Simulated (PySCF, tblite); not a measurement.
Isomers of C5H14SSi. Computed with GFN2-xTB (tblite): harmonic, unscaled wavenumbers at the GFN2-xTB geometry, gas phase. This tight-binding method is rough: wavenumbers can miss measured ones by several per cent, in bad cases by 10 to 20. Modes of hydrogen on silicon and sulfur can be 10 to 20 % off. One conformer each.

Electronic energies: PBE0/pcSseg-1 single points on the GFN2-xTB geometries (PySCF, gas phase).

```csv
SMILES,"electronic energy, lowest = 0 (kJ/mol)"
CCSCCC[SiH3],124.2
CC[C@H](C[SiH3])SC,128.1
CC(C)(C)CS[SiH3],51.6
CC[SiH](CC)SC,0.0
C[SiH2]C[C@H](C)CS,80.5
```

Question: How do GFN2-xTB zero-point energies change the relative energies?

Answer: 
| SMILES | ZPE (kJ/mol) | of it from modes above 1550 cm⁻¹ | electronic (kJ/mol) | with ZPE, lowest = 0 (kJ/mol) | lowest mode (cm⁻¹) | rings |
| --- | --- | --- | --- | --- | --- | --- |
| CC[SiH](CC)SC | 466.0 | 247.7 | 0.0 | 0.0 | 38 | 0 |
| CC(C)(C)CS[SiH3] | 457.2 | 240.5 | 51.6 | 42.9 | 20 | 0 |
| C[SiH2]C[C@H](C)CS | 452.6 | 238.7 | 80.5 | 67.2 | 53 | 0 |
| CCSCCC[SiH3] | 454.3 | 237.4 | 124.2 | 112.5 | 9 | 0 |
| CC[C@H](C[SiH3])SC | 452.8 | 238.3 | 128.1 | 115.0 | 35 | 0 |

The zero-point energies span 13.4 kJ/mol, from `C[SiH2]C[C@H](C)CS` to `CC[SiH](CC)SC`. The order is unchanged.

Question: And how do the electronic energies of GFN2-xTB itself compare?

Answer: `CC[SiH](CC)SC` 80.4; `CC(C)(C)CS[SiH3]` 0.0; `C[SiH2]C[C@H](C)CS` 122.0; `CCSCCC[SiH3]` 119.9; `CC[C@H](C[SiH3])SC` 115.1 kJ/mol, lowest = 0. Against the energies above, taken from the same isomer `CC[SiH](CC)SC`, the largest difference is 132.0 kJ/mol.

Question: What do entropy and thermal enthalpy add at 298.15 K and 1 bar (rigid rotor, harmonic oscillator, one conformer each)?

Answer: 
```json
{"SMILES": "CC[SiH](CC)SC", "point group": "C1", "symmetry number": "1", "S (J/(mol K))": "458.8", "H − H(0) (kJ/mol)": "33.91", "ZPE + H − H(0) − TS (kJ/mol)": "363.1"}
{"SMILES": "C[SiH2]C[C@H](C)CS", "point group": "C1", "symmetry number": "1", "S (J/(mol K))": "435.9", "H − H(0) (kJ/mol)": "32.10", "ZPE + H − H(0) − TS (kJ/mol)": "354.8"}
{"SMILES": "CC[C@H](C[SiH3])SC", "point group": "C1", "symmetry number": "1", "S (J/(mol K))": "443.6", "H − H(0) (kJ/mol)": "32.37", "ZPE + H − H(0) − TS (kJ/mol)": "353.0"}
```

Not tabulated: `CC(C)(C)CS[SiH3]` (lowest mode only 20 cm⁻¹); `CCSCCC[SiH3]` (lowest mode only 9 cm⁻¹).

Wall times with 21 atoms in the input: PBE0/pcSseg-1 NMR shielding in PySCF (5 runs), 29 s to 1.9 min each. They ran on one thread of various Arm Neoverse and Intel Xeon processors. The times give a sense of scale. The hosts were shared with other jobs.
